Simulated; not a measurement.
Input (HF/3-21G): The .json file is the Basis Set Exchange's 3-21G.

Input:
```yaml
crystal:
  periodic: [false, false, false]
  atoms:
    - {symbol: Sn, position_ang: [0.00023654, -0.00076138, -0.11442181]}
    - {symbol: H, position_ang: [0.36661103, 0.04290905, 2.86115647]}
    - {symbol: H, position_ang: [-0.37843819, -0.00483992, 2.85993397]}
basis:
  gaussian:
    orbitals: 3-21G.json
hamiltonian:
  xc: {name: HF}
total_charge: 2
phonons: {temperatures: {t_min: 298.15, t_max: 298.15, t_step: 100}}
```

Output:

```
Functional definition: HF
integrals: 0.00 GiB planned
474 factors; integrals over basis functions are off by at most 1.5e-4 eV
mean field: 0.07 GiB planned
mean field evaluation 1: about -163187.9984 eV, gradient 1.0e1 eV
mean field evaluation 2: about -163187.9951 eV, gradient 1.0e1 eV
mean field evaluation 4: about -163188.2877 eV, gradient 2.9e-1 eV
mean field evaluation 8: about -163188.2882 eV, gradient 1.8e-5 eV
mean field -163188.28820662 eV, -5997.0589785987 hartree, gradient 1.8e-5 eV, S^2 0.000000; 0 other end points of the search recorded, 0 dependent functions left out
the calculation of the forces begins
reference -163188.28820662 eV, -5997.0589785987 hartree; 25, 25 occupied and 12, 12 virtual orbitals, 474 factors
these checks for a lower state are left out or cut short: stability, starts, cluster_reference, orbital_swaps, neighbouring_geometries, increment
integrals: 0.00 GiB planned
474 factors; integrals over basis functions are off by at most 1.5e-4 eV
mean field: 0.07 GiB planned
mean field -163188.28820586 eV, -5997.0589785707 hartree, gradient 4.2e-6 eV, S^2 0.000000; 0 other end points of the search recorded, 0 dependent functions left out
the calculation of the forces begins
reference -163188.28820586 eV, -5997.0589785707 hartree; 25, 25 occupied and 12, 12 virtual orbitals, 474 factors
these checks for a lower state are left out or cut short: stability, starts, cluster_reference, orbital_swaps, neighbouring_geometries, increment
integrals: 0.00 GiB planned
474 factors; integrals over basis functions are off by at most 1.5e-4 eV
mean field: 0.07 GiB planned
mean field evaluation 16: about -163188.2882 eV, gradient 4.2e-2 eV
mean field -163188.28820635 eV, -5997.0589785889 hartree, gradient 3.5e-6 eV, S^2 0.000000; 0 other end points of the search recorded, 0 dependent functions left out
the calculation of the forces begins
reference -163188.28820635 eV, -5997.0589785889 hartree; 25, 25 occupied and 12, 12 virtual orbitals, 474 factors
these checks for a lower state are left out or cut short: stability, starts, cluster_reference, orbital_swaps, neighbouring_geometries, increment
integrals: 0.00 GiB planned
474 factors; integrals over basis functions are off by at most 1.5e-4 eV
mean field: 0.07 GiB planned
mean field -163188.28809266 eV, -5997.0589744109 hartree, gradient 2.5e-6 eV, S^2 0.000000; 0 other end points of the search recorded, 0 dependent functions left out
the calculation of the forces begins
reference -163188.28809266 eV, -5997.0589744109 hartree; 25, 25 occupied and 12, 12 virtual orbitals, 474 factors
these checks for a lower state are left out or cut short: stability, starts, cluster_reference, orbital_swaps, neighbouring_geometries, increment
integrals: 0.00 GiB planned
474 factors; integrals over basis functions are off by at most 1.5e-4 eV
mean field: 0.07 GiB planned
mean field evaluation 32: about -163188.2881 eV, gradient 4.7e-7 eV
mean field -163188.28809253 eV, -5997.0589744059 hartree, gradient 4.7e-7 eV, S^2 0.000000; 0 other end points of the search recorded, 0 dependent functions left out
the calculation of the forces begins
reference -163188.28809253 eV, -5997.0589744059 hartree; 25, 25 occupied and 12, 12 virtual orbitals, 474 factors
these checks for a lower state are left out or cut short: stability, starts, cluster_reference, orbital_swaps, neighbouring_geometries, increment
integrals: 0.00 GiB planned
474 factors; integrals over basis functions are off by at most 1.5e-4 eV
mean field: 0.07 GiB planned
mean field -163188.28820703 eV, -5997.0589786138 hartree, gradient 3.3e-6 eV, S^2 0.000000; 0 other end points of the search recorded, 0 dependent functions left out
the calculation of the forces begins
reference -163188.28820703 eV, -5997.0589786138 hartree; 25, 25 occupied and 12, 12 virtual orbitals, 474 factors
these checks for a lower state are left out or cut short: stability, starts, cluster_reference, orbital_swaps, neighbouring_geometries, increment
integrals: 0.00 GiB planned
474 factors; integrals over basis functions are off by at most 1.5e-4 eV
mean field: 0.07 GiB planned
mean field -163188.28820672 eV, -5997.0589786025 hartree, gradient 4.1e-6 eV, S^2 0.000000; 0 other end points of the search recorded, 0 dependent functions left out
the calculation of the forces begins
reference -163188.28820672 eV, -5997.0589786025 hartree; 25, 25 occupied and 12, 12 virtual orbitals, 474 factors
WARN: phonons: modes at or below zero, which the zero-point energy, F, S and C_V leave out: 1, the lowest at -401.68 cm⁻¹ …
Total energy: -163188.28820662 eV, -5997.0589785987 hartree
Atom 0 at     0.000237    -0.000761    -0.114422 Å, force    -0.000000     0.000001     0.000171 eV/Å
Atom 1 at     0.366611     0.042909     2.861156 Å, force    -0.000222    -0.000015    -0.000086 eV/Å
Atom 2 at    -0.378438    -0.004840     2.859934 Å, force     0.000223     0.000014    -0.000085 eV/Å
Dipole moment:     0.000159    -0.000510    -0.076697 e Å
Vibrations: -401.68 263.94 4437.37 cm⁻¹, zero-point energy 0.291444 eV
```

The blocks after the first are displaced geometries, from whose forces the wavenumbers follow.

The dipole moment of an ion depends on the origin.
